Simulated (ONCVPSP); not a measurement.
**Debugging a pseudopotential input (Pu, ONCVPSP 4.0.1)**

Command:

```bash
oncvpspr.x < Pu.dat > Pu.out
```

Input:

```
# ATOM AND REFERENCE CONFIGURATION
# atsym  z   nc   nv     iexc    psfile
  Pu 94.00   13    5        4      upf
#
#   n    l    f
    1    0    2.00
    2    0    2.00
    2    1    6.00
    3    0    2.00
    3    1    6.00
    3    2   10.00
    4    0    2.00
    4    1    6.00
    4    2   10.00
    4    3   14.00
    5    0    2.00
    5    1    6.00
    5    2   10.00
    5    3    5.00
    6    0    2.00
    6    1    6.00
    6    2    1.00
    7    0    0.00
#
# PSEUDOPOTENTIAL AND OPTIMIZATION
# lmax
    3
#
#   l,   rc,      ep,       ncon, nbas, qcut
    0    2.30    0.00    5    8    4.80
    1    1.90    0.00    4    8    3.50
    2    3.20    0.00    5    9    4.40
    3    1.45    0.00    4    8   11.10
#
# LOCAL POTENTIAL
# lloc, lpopt,  rc(5),   dvloc0
    4    3    1.40    0.00
#
# VANDERBILT-KLEINMAN-BYLANDER PROJECTORs
# l, nproj, debl
    0    2    2.00
    1    1    3.70
    2    2    0.40
    3    3    2.20
#
# MODEL CORE CHARGE
# icmod, fcfact, rcfact
    0    0.00    0.00
#
# LOG DERIVATIVE ANALYSIS
# epsh1, epsh2, depsh
   -3.00    5.00    0.02
#
# OUTPUT GRID
# rlmax, drl
    6.00    0.01
#
# TEST CONFIGURATIONS
# ncnf
    4
# nvcnf
#   n    l    f
    5
    5    3    6.00
    6    0    2.00
    6    1    6.00
    6    2    0.00
    7    0    2.00
#
    5
    5    3    6.00
    6    0    2.00
    6    1    6.00
    6    2    0.00
    7    0    1.00
#
    5
    5    3    6.00
    6    0    2.00
    6    1    6.00
    6    2    0.00
    7    0    0.00
#
    6
    5    3    6.00
    6    0    2.00
    6    1    6.00
    6    2    0.00
    7    0    0.00
    7    1    2.00
#
```

This is an input that runs to its end, with one change: occupation of the last valence shell set to 0.00. The unchanged file is no sound one. Note: no bound ghost flagged; GHOST(+) flagged for p3/2 at 15.4 eV, s at 38.5 eV.

Question: How does the run end?

Answer: The program refuses the input: "test_data: f <= 0.0, reference configuration line 18".

```
ONCVPSP  (Optimized Norm-Conservinng Vanderbilt PSeudopotential)
relativistic version 4.0.1

test_data: f <= 0.0, reference configuration line  18
ERROR: test_data found   1 ERROR; stopping
```
